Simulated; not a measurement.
All-electron atom: Zn+ in [Ne] 3s2 3p5 3d10 4s1 4p1 (not the ground configuration).

Method: non-relativistic Kohn-Sham, PBEsol, spin-polarised, spherical densities, point nucleus; open shells are filled with parallel spins first; computed with a radial shooting solver on a logarithmic mesh with Libxc functionals.

Energy parts (eV):
| part | energy |
|---|---|
| total | -48280.162 |
| kinetic | 48243.494 |
| electron-nucleus | -115141.836 |
| Hartree | 20486.520 |
| exchange-correlation | -1868.339 |

Orbitals (lengths in bohr, moments of r in powers of bohr; r(90%) holds 90 % of the orbital's charge):
| orbital | occ. | eigenvalue (eV) | r(90%) |
|---|---|---|---|
| 1s up | 1 | -9421.628 | 0.0910 |
| 1s down | 1 | -9420.917 | 0.0910 |
| 2s up | 1 | -1152.455 | 0.355 |
| 2s down | 1 | -1151.943 | 0.355 |
| 2p up | 3 | -1019.064 | 0.326 |
| 2p down | 3 | -1018.315 | 0.326 |
| 3s up | 1 | -145.1590 | 1.03 |
| 3s down | 1 | -143.4931 | 1.03 |
| 3p up | 3 | -102.5014 | 1.09 |
| 3p down | 2 | -100.8525 | 1.10 |
| 3d up | 5 | -29.7761 | 1.42 |
| 3d down | 5 | -28.2419 | 1.41 |
| 4s up | 1 | -17.5459 | 3.35 |
| 4s down | 0 | -15.2139 | 3.37 |
| 4p up | 1 | -10.5719 | 4.18 |
| 4p down | 0 | -8.2607 | 4.31 |

The highest occupied level is 4p up at -10.572 eV. The configuration is held as typed, so some empty levels lie below it. The density falls to 0.001 e/bohr^3 at r = 4.01 bohr. Spin moment in Bohr magnetons: 3.

Time and hardware: the calculation behind this took 0.14 s on one thread of Arm Neoverse V2. The host was shared, so the time is rough.
